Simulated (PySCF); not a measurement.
Isomers of C2H8SSi, mass 92.012 u with the commonest isotopes. Method: PySCF 2.14.0, PBE0-D3(BJ)/def2-SVP geometry optimisation, gas phase. One conformer each, none proved a minimum here; rigid rotors.

Question: Order these by radius of gyration √(Σ m r²/M), largest first.
A. `[CH3:1][SiH2:2][S:3][CH3:4]` with C1–Si2–S3–C4 -179°
B. `[CH3:1][CH2:2][SiH2:3][SH:4]` with C1–C2–Si3–S4 179°, C2–Si3–S4–H 65°
C. `[CH3:1][S:2][CH2:3][SiH3:4]` with C1–S2–C3–Si4 179°
D. `[SiH3:1][CH2:2][CH2:3][SH:4]` with Si1–C2–C3–S4 -176°, C2–C3–S4–H -63°

Answer: D (2.006 Å), B (1.837 Å), C (1.795 Å), A (1.681 Å).

Question: Order these by rotational constant B, largest first.
A. `[SiH3:1][CH2:2][CH2:3][SH:4]` with Si1–C2–C3–S4 -176°, C2–C3–S4–H -63°
B. `[CH3:1][S:2][CH2:3][SiH3:4]` with C1–S2–C3–Si4 179°
C. `[CH3:1][CH2:2][SiH2:3][SH:4]` with C1–C2–Si3–S4 179°, C2–Si3–S4–H 65°
D. `[CH3:1][SiH2:2][S:3][CH3:4]` with C1–Si2–S3–C4 -179°

Answer: D (2315 MHz), B (1880 MHz), C (1792 MHz), A (1430 MHz).

Question: Order these by rotational constant C, largest first.
A. `[CH3:1][CH2:2][SiH2:3][SH:4]` with C1–C2–Si3–S4 179°, C2–Si3–S4–H 65°
B. `[SiH3:1][CH2:2][CH2:3][SH:4]` with Si1–C2–C3–S4 -176°, C2–C3–S4–H -63°
C. `[CH3:1][SiH2:2][S:3][CH3:4]` with C1–Si2–S3–C4 -179°
D. `[CH3:1][S:2][CH2:3][SiH3:4]` with C1–S2–C3–Si4 179°

Answer: C (1990 MHz), D (1741 MHz), A (1668 MHz), B (1393 MHz).

| SMILES | point group | Ia (u·Å²) | Ib (u·Å²) | Ic (u·Å²) | κ | μa (D) | μb (D) | μc (D) |
| --- | --- | --- | --- | --- | --- | --- | --- | --- |
| [SiH3]CCS | – | 24.17 | 353.34 | 362.72 | -1.00 | 0.77 | 0.36 | 0.75 |
| C[SiH2]SC | Cs | 47.91 | 218.35 | 253.94 | -0.92 | 0.18 | 0.90 | 0.01 |
| CSC[SiH3] | Cs | 34.00 | 268.80 | 290.36 | -0.98 | 0.70 | 1.69 | 0.00 |
| CC[SiH2]S | – | 36.23 | 281.95 | 303.07 | -0.98 | 1.58 | 0.63 | 0.81 |

Timing: 4 timed runs behind this (PBE0-D3(BJ)/def2-SVP geometry optimisation; inputs of 12 atoms) took 10 to 20 s of wall time each, on one thread of Arm Neoverse V1 (where recorded). Some hosts were shared, so the times are rough.
